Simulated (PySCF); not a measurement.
Zr(C5H4OH)Cl3, C5H5Cl3OZr (singlet state).
Geometry (PBE0-D3(BJ)/def2-SVP, Å), atoms numbered from 1 in this order:
```xyz
15
C5H5Cl3OZr angstrom
Zr    -0.024    0.261   -1.387
C      0.392   -0.918    0.835
O      0.926   -2.142    0.895
C      1.159    0.273    0.803
C      0.254    1.371    0.784
C     -1.061    0.858    0.764
C     -0.982   -0.559    0.763
H      0.396   -2.751    0.361
H      2.246    0.321    0.816
H      0.533    2.425    0.778
H     -1.979    1.442    0.731
H     -1.821   -1.254    0.736
Cl     1.864    1.300   -2.331
Cl    -1.892    1.296   -2.377
Cl    -0.044   -1.998   -2.128
```

The closed-shell ground state was solved at several levels (PySCF, density fitting, gas phase). Atoms past krypton carry effective core potentials; spin–orbit coupling is left out.

| level | basis functions | HOMO (eV) | LUMO (eV) | gap (eV) | dipole (D) |
| --- | --- | --- | --- | --- | --- |
| B3LYP/def2-SVPD | 278 | -7.40 | -2.47 | 4.93 | 3.59 |
| KT2/pcSseg-1 (def2-TZVP on Zr) | 239 | -6.57 | -3.14 | 3.43 | 3.62 |

Estimate the row for PBE0/pcSseg-1 (def2-TZVP on Zr), a basis of 239 functions; the other rows only guide the guess.

HOMO -7.67 eV, LUMO -2.29 eV, gap 5.38 eV, dipole 3.80 D.

Over all these levels, which gives the widest orbital gap and which the narrowest?

PBE0/pcSseg-1 (def2-TZVP on Zr) (global hybrid, 25 % exact exchange) has the widest, 5.38 eV, and KT2/pcSseg-1 (def2-TZVP on Zr) (GGA) the narrowest, 3.43 eV. The two share the basis. From the narrowest to the widest the HOMO moves by -1.10 eV and the LUMO by +0.85 eV.

How far do the dipole and the HOMO energy spread over the levels?

The dipole runs from 3.59 to 3.80 D (mean 3.67 D) and the HOMO from -7.67 to -6.57 eV.

Wall times with 15 atoms in the input: PBE0/pcSseg-1 Zr:def2-TZVP NMR shielding, 3.2 min; KT2/pcSseg-1 Zr:def2-TZVP NMR shielding, 4.1 min; TDDFT B3LYP/def2-SVPD, 15 min. They ran on one thread of Intel Xeon at 2.5 GHz. This isn't a like-for-like benchmark. The hosts were shared with other jobs.
